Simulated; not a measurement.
One change: `Cl[SiH2][SiH]1CC1` becomes `[SiH3]C[SiH]1CC1`.

PBE0-D4/def2-TZVP geometries, multiplicity 1. Each molecule was computed in one conformer, which needn't be the lowest.

| property | `Cl[SiH2][SiH]1CC1` |
| --- | --- |
| LUMO energy (PBE/def2-TZVPP) / eV | -1.51 |
| HOMO–LUMO gap (PBE/def2-TZVPP) / eV | 4.40 |
| HOMO energy (PBE/def2-TZVPP) / eV | -5.90 |
| HOMO–LUMO gap (ωB97M-V/def2-TZVPP) / eV | 10.21 |
| size of the dipole moment (PBE/def2-TZVPP) / D | 1.15 |
| LUMO energy (B3LYP/def2-TZVPP) / eV | -0.83 |

Task: What does the change do to each property? (Best estimate.)

Result: the program gave:
```json
{"property": "LUMO energy (PBE/def2-TZVPP) / eV", "`[SiH3]C[SiH]1CC1`": "-0.38", "shift": "1.13"}
{"property": "HOMO–LUMO gap (PBE/def2-TZVPP) / eV", "`[SiH3]C[SiH]1CC1`": "5.23", "shift": "0.83"}
{"property": "HOMO energy (PBE/def2-TZVPP) / eV", "`[SiH3]C[SiH]1CC1`": "-5.60", "shift": "0.30"}
{"property": "HOMO–LUMO gap (ωB97M-V/def2-TZVPP) / eV", "`[SiH3]C[SiH]1CC1`": "10.85", "shift": "0.64"}
{"property": "size of the dipole moment (PBE/def2-TZVPP) / D", "`[SiH3]C[SiH]1CC1`": "0.87", "shift": "-0.28"}
{"property": "LUMO energy (B3LYP/def2-TZVPP) / eV", "`[SiH3]C[SiH]1CC1`": "0.23", "shift": "1.06"}
```

With PBE0 the HOMO rises by 0.26 eV and the LUMO rises by 1.10 eV, so the gap widens by about 0.84 eV. PBE moves the HOMO by 0.30 eV and ωB97M-V by 0.22 eV. Dipoles are sizes alone; their direction can turn.

B3LYP here is the variant with VWN-RPA as its local correlation; programs differ in this.

Positive LUMOs are unbound, so they and the gaps depend on the basis.

Wall times of runs on species here (12 to 15 atoms): PBE0-D4/def2-TZVPP single point (2 runs), 2.2 to 6 s each; wB97M-V/def2-TZVPP single point (2 runs), 7.5 to 22 s each; PBE0-D4/def2-TZVP relaxation (2 runs), 19 to 60 s each. They ran on 4 threads of Arm Neoverse V1 or Intel Xeon 6975P-C. The hosts were shared, so the times are rough. The program was a development build.
